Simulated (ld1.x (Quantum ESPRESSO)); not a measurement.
# Varying the TM potential for zirconium (Zr)

Base potential:

* Element: zirconium
* Generator: ld1.x (Quantum ESPRESSO) 7.5
* Type: norm-conserving Troullier–Martins (Kleinman–Bylander form)
* Functional: PBE
* Relativity: scalar-relativistic
* Frozen core: [Ar] 3d10
* Valence charge: 12
* Reference configuration: 4s2 4p6 4d2 5s1 5p1
* Partial waves: 4s (bound): rc 1.20 bohr; 4p (bound): rc 1.60 bohr; 4d (bound): rc 2.75 bohr
* Local potential: all-electron potential smoothed inside 1.25 bohr (lloc = -1)
* Core correction: a·sin(br)/r model core inside 0.85 bohr

Occupied shells without a wave of their own: 5p, 5s. They enter only through the test configuration that unscreens the potential, and ld1.x also counts them in the model core charge.

All-electron outer shells of the reference configuration (PBE, scalar-relativistic, ld1.x):

```tsv
shell	level (eV)	outermost node (bohr)	outermost maximum (bohr)
3p	-318.90	0.18	0.40
3d	-175.94	–	0.35
4s	-55.74	0.55	1.08
4p	-33.70	0.56	1.17
5s	-5.16	1.46	3.11
4d	-4.65	0.58	1.59
5p	-2.04	1.69	4.05
```

Cutoffs, loose and tight: the cutoffs (Ry, on a coarse ladder) from which the occupation-weighted sum of valence levels, in a spherical-Bessel basis at the reference potential, stays within 10 and 1 mRy of its value at 400 Ry. They do not see the model core or the augmentation charge, which bear on the density cutoff. Test errors are all-electron minus pseudo excitation energies from the reference, over the configurations 4s2 4p6 4d2 5s2 5p0; 4s2 4p6 4d2 5s1 5p0; 4s2 4p6 4d2 5s0 5p0; 4s1 4p6 4d2 5s2 5p0; 4s2 4p6 4d2 5s0 5p2; 4s2 4p6 4d3 5s0 5p0; 4s2 4p6 4d0 5s0 5p0. A dash means not determined; rows that change the core or the reference have their own tests. The largest error is taken over the tests solved by every variant that gives reliable tests at all: 4s2 4p6 4d0 5s0 5p0; 4s2 4p6 4d2 5s0 5p0; 4s2 4p6 4d2 5s0 5p2; 4s2 4p6 4d2 5s1 5p0; 4s2 4p6 4d2 5s2 5p0; 4s2 4p6 4d3 5s0 5p0.

With those shells counted twice in exchange and correlation these files are broken, and their errors move erratically; no question is asked of them.

A true bound ghost makes a file unfit for plane-wave use even where its test errors are small: the radial tests pick states by their node count and pass the ghost by. Where a test does run into it, the solver fails or the error is huge.

Cutoffs are not given where the Bessel-basis levels miss the radial ones by over 6 mRy, ghosts where they miss by over 20 mRy; a channel whose overlap is not positive is not tested.

```csv
change,outcome,"cutoff, loose","cutoff, tight",bound ghosts,largest test error (meV)
base,"generated, misses its reference levels by 0.41 eV",90 Ry,140 Ry,none,-2447
fully relativistic,"generated, misses its reference levels by 0.42 eV",–,–,not determined,-2451
local potential all-electron potential smoothed inside 2.22 bohr (lloc = -1),failed: run_pseudo: Errors in PS-KS equation,–,–,–,–
local potential all-electron potential smoothed inside 2.55 bohr (lloc = -1),"generated, misses its reference levels by 1.56 eV",80 Ry,140 Ry,none,-6174
"all radii but the core radius scaled by about 0.74 (s 0.90, p 1.18, d 2.04 bohr); local potential all-electron potential smoothed inside 0.92 bohr (lloc = -1)",generated,180 Ry,300 Ry,s,-837
core correction a·sin(br)/r model core inside 1.08 bohr,"generated, misses its reference levels by 0.41 eV",90 Ry,140 Ry,none,-2446
wave 4s (bound): rc 1.20 bohr becomes 4s (bound): rc 1.62 bohr,failed: run_pseudo: Errors in PS-KS equation,–,–,–,–
```

Timing: 7 timed runs behind this (2 unconverged or failed) lasted 2.4 to 5.5 s of wall time each (median 4.8 s), on one thread (processor not recorded).
